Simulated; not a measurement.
Values are calculated unless marked as measured or tabulated.
Excited configurations of Fm III: one electron is placed in a higher orbital outside [Rn] 5f11. The ground configuration is [Rn] 5f12. Level of theory: scalar-relativistic Kohn-Sham, BLYP, spin-polarised, spherical densities, finite nucleus; open shells are filled with parallel spins first (spin-orbit coupling, left out, can overturn this in heavy ions); Fermi nuclear charge, rms radius 5.89 fm (estimated from 0.836 A^(1/3) + 0.57 fm) (a radial shooting solver on a logarithmic mesh with Libxc functionals). Excitation = E - E(ground); binding = E(ion) - E, where the ion is the core of charge +3; n* = 3/sqrt(2 binding) in atomic units, and the quantum defect is n - n*.

| outer orbital | excitation (eV) | binding (eV) | quantum defect | <r> (bohr) |
|---|---|---|---|---|
| 6d | 6.903 | 19.311 | 3.482 | 2.510 |
| 6f | 18.280 | 7.934 | 2.071 | 5.672 |
| 7s | 4.773 | 21.442 | 4.610 | 3.082 |
| 7p | 11.115 | 15.099 | 4.152 | 3.974 |
| 7d | 16.819 | 9.395 | 3.390 | 5.810 |
| 7f | 20.842 | 5.372 | 2.226 | 9.708 |

The Delta-SCF ionisation energy is 26.214 eV (NIST Atomic Spectra Database: 23.2 eV, semi-empirical). Self-interaction in the functional shifts the binding energies and quantum defects, so they are the method's values and not measured ones. Open shells are spherical and high-spin; term and fine-structure splittings are not resolved. Spin-orbit splitting is averaged out at the scalar-relativistic level.

Time and hardware: 8 timed runs behind this took 0.45 to 0.67 s of wall time each (median 0.48 s), on one thread (processor not recorded).
